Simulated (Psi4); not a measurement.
C$_{3}$H$_{3}$ (SMILES C#C[CH2-]), charge -1, singlet, geometry from GFN2-xTB (a gas-phase anion, which may not be bound at this level).

Psi4 was given this input:
```
memory 2 GB

molecule mol {
-1 1
C    -0.000588   -0.067353    0.131452
C     0.012727    0.421654    1.286929
C    -0.009166   -0.235089   -1.200541
H     0.008172   -0.086694    2.252544
H     0.909339   -0.330062   -1.783745
H    -0.935345   -0.298514   -1.775838
}

set {
  basis 6-311g**
  reference rhf
}

energy('mp2')
print_variables()
```

Task: Predict the number of basis functions from MP2/6-311G** in Psi4.

Result: 72

Task: Predict the total energy from MP2/6-311G**.

Result: -115.7204 Eh

Task: Estimate the nuclear repulsion energy that MP2/6-311G** returns for this input.

Result: 53.3629 Eh

Task: Estimate the MP2 correlation energy that MP2/6-311G** returns for this input.

Result: -0.4799 Eh

A gas-phase anion may not be bound at this level; its values then depend on the basis.
